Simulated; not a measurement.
Reactions of CH9NSiSn, SMILES `C[NH][SnH2][SiH3]`.

Computed with an electronic-structure code on PBE0-D4/def2-TZVP structures; ΔE is electronic, products minus reactants. CCSD(T)/CBS is the MP2 limit (def2-TZVPP, def2-QZVPP) plus CCSD(T) − MP2 in def2-TZVPP, frozen cores. This one scheme is used for every species. Functionals use def2-TZVPP. B3LYP here is the variant with VWN-RPA as its local correlation; programs differ in this. def2 core potentials past Kr. For Sn outer-core shells are correlated without core-valence functions, which leaves a few kJ/mol of doubt a bond. Each species was taken in one conformer, which may not be the lowest.

| reaction | B2PLYP (kJ/mol) | MP2/CBS(def2) (kJ/mol) | B3LYP-D4 (kJ/mol) | CCSD(T)/CBS(def2) (kJ/mol) |
| --- | --- | --- | --- | --- |
| `C[NH][SnH2][SiH3]` + H₂S → `[SiH3][SnH2][SH]` + CH₃NH₂ | -75 | -75 | -75 | -73 |
| `C[NH][SnH2][SiH3]` + `NBF` → `FBN[SiH3]` + `C[NH][SnH3]` | -15 | -13 | -11 | -12 |
| `C[NH][SnH2][SiH3]` + `C=O` → `C[NH][SnH2][CH]=O` + SiH₄ | 45 | 51 | 46 | 50 |
| `C[NH][SnH2][SiH3]` + `O[SiH2][SiH3]` → `[SiH3]O[SiH2][SiH3]` + `C[NH][SnH3]` | -80 | -77 | -78 | -75 |
| `C[NH][SnH2][SiH3]` + H–F → `F[SiH3]` + `C[NH][SnH3]` | -109 | -96 | -100 | -95 |
| `C[NH][SnH2][SiH3]` + CH₃NH₂ → `C[NH][SnH2][NH]C` + SiH₄ | 24 | 19 | 27 | 23 |
| `C[NH][SnH2][SiH3]` → `[SiH3][SnH3]` + `C=N` | 99 | 129 | 103 | 113 |
| `C[NH][SnH2][SiH3]` + `OC1=CC1` → `[SiH3]OC1=CC1` + `C[NH][SnH3]` | -59 | -56 | -55 | -52 |
| `C[NH][SnH2][SiH3]` + `CC` → `C[CH2][SnH2][SiH3]` + CH₃NH₂ | 16 | 11 | 16 | 12 |
| `C[NH][SnH2][SiH3]` + `[NH2][Sn][OH]` → `[NH2][Sn][O][SiH3]` + `C[NH][SnH3]` | -85 | -82 | -83 | -80 |

Largest T1 diagnostic: 0.017, for `[NH2][Sn][OH]`.

Wall-clock times of runs on species here (2 to 15 atoms): PBE0-D4/def2-TZVPP single point (23 runs), 0.15 to 7 s each on 2 to 4 threads, plus one NVIDIA H100 GPU for 2 of the runs; PBE0-D4/def2-TZVP vibrational analysis (18 runs), 1.2 s to 5.4 min each on 2 to 4 threads. They ran on various AMD EPYC, Arm Neoverse and Intel Xeon processors (where recorded). Some hosts and some GPUs were shared, and the program was a development build.
